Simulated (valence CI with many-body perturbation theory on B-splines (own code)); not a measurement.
## Energy levels of Og XXXVII

Calculated by configuration interaction combined with many-body perturbation theory (CI+MBPT): four valence electrons over a frozen Dirac-Fock core [Xe] 4f14 5d10, radial functions for each j: 8 s, 8 p, 9 d, 9 f, 6 g, 3 h, 2 i, with the one-electron correlation potential Σ1 (screened to all orders), the two-electron term Σ2, the three-electron term Σ3, Breit, model QED; selected single and double excitations, second order for the rest (own B-spline code, finite nucleus).

The last digits are not significant, and no measured levels were compared; by estimate large intervals hold to a few tenths of a per cent, small ones and those within an open d or f shell to about a per cent. Core correlation moves these levels by up to 15000 cm⁻¹, and in measured spectra 5 to 20 % of such shifts remained as error; rates that hang on mixing are uncertain with them. The start configuration was taken from a lighter ion of the sequence.

Levels 46 to 66 of 66, with energies above the lowest level, (5f5/2^4) J=4. "Leading %" is the weight of the configuration and term that name the level; weights of strongly mixed levels are sums over their largest components and can fall short. In the jj column 3d3/2^4 stands for four electrons in 3d with j = 3/2. Lifetimes count E1, E2, E3, M1 and M2 decay at the calculated energies, and are blank where another channel may lead or the interval is too uncertain; long ones can be off by a factor of two.

```csv
No.,Configuration,Term,J,E (cm⁻¹),Leading %,Second component,Lifetime,Leading jj
46,5f4,1I,6,234830,31,28 % 5f4 3H,92.6 μs,5f5/2^2 5f7/2^2 (93 %)
47,5f3.6s,3F°,3,237640,26,21 % 5f3.6s 5G°,2.41 μs,5f5/2^3 6s (95 %)
48,5f4,1N,10,242310,56,44 % 5f4 3M,10.5 ms,5f5/2^2 5f7/2^2 (97 %)
49,5f4,3H,4,242440,39,29 % 5f4 3F,48.1 μs,5f5/2^2 5f7/2^2 (99 %)
50,5f4,3I,5,245650,29,20 % 5f4 3H,62.9 μs,5f5/2^2 5f7/2^2 (86 %)
51,5f4,3K,6,246700,39,28 % 5f4 5G,63.7 μs,5f5/2^2 5f7/2^2 (95 %)
52,5f4,5D,2,250190,48,18 % 5f4 3F,36.8 μs,5f5/2^2 5f7/2^2 (93 %)
53,5f4,3H,5,251890,41,20 % 5f4 3G,84.1 μs,5f5/2^2 5f7/2^2 (91 %)
54,5f4,3F,3,253590,39,31 % 5f4 5D,58.1 μs,5f5/2^2 5f7/2^2 (92 %)
55,5f4,3G,4,254170,52,24 % 5f4 3H,53.0 μs,5f5/2^2 5f7/2^2 (96 %)
56,5f4,3G,3,254800,45,23 % 5f4 3F,104 μs,5f5/2^2 5f7/2^2 (93 %)
57,5f4,5D,0,259800,55,27 % 5f4 1S,22.1 μs,5f5/2^2 5f7/2^2 (94 %)
58,5f4,1L,8,259850,53,44 % 5f4 3K,294 μs,5f5/2^2 5f7/2^2 (99 %)
59,5f4,3K,7,263850,56,41 % 5f4 3I,106 μs,5f5/2^2 5f7/2^2 (98 %)
60,5f4,3H,5,273830,42,20 % 5f4 3G,34.1 μs,5f5/2^2 5f7/2^2 (90 %)
61,5f4,3G,3,274050,34,27 % 5f4 3F,45.0 μs,5f5/2^2 5f7/2^2 (93 %)
62,5f3.6s,5I°,6,276330,68,16 % 5f3.6s 3I°,20.4 μs,5f5/2^2 5f7/2 6s (97 %)
63,5f4,1I,6,277000,46,31 % 5f4 3I,291 μs,5f5/2^2 5f7/2^2 (94 %)
64,5f3.6s,5I°,5,277340,61,14 % 5f3.6s 3I°,8.12 μs,5f5/2^2 5f7/2 6s (95 %)
65,5f4,3G,4,279260,32,26 % 5f4 3F,14.8 μs,5f5/2^2 5f7/2^2 (93 %)
66,5f4,3P,2,280210,34,26 % 5f4 3F,65.8 μs,5f5/2^2 5f7/2^2 (91 %)
```

Where two levels of one J and parity lie close, their mixing, g and order are uncertain.

The run behind this took 7 min of wall time on one thread of Arm Neoverse V1. The host was shared, so the time is rough.
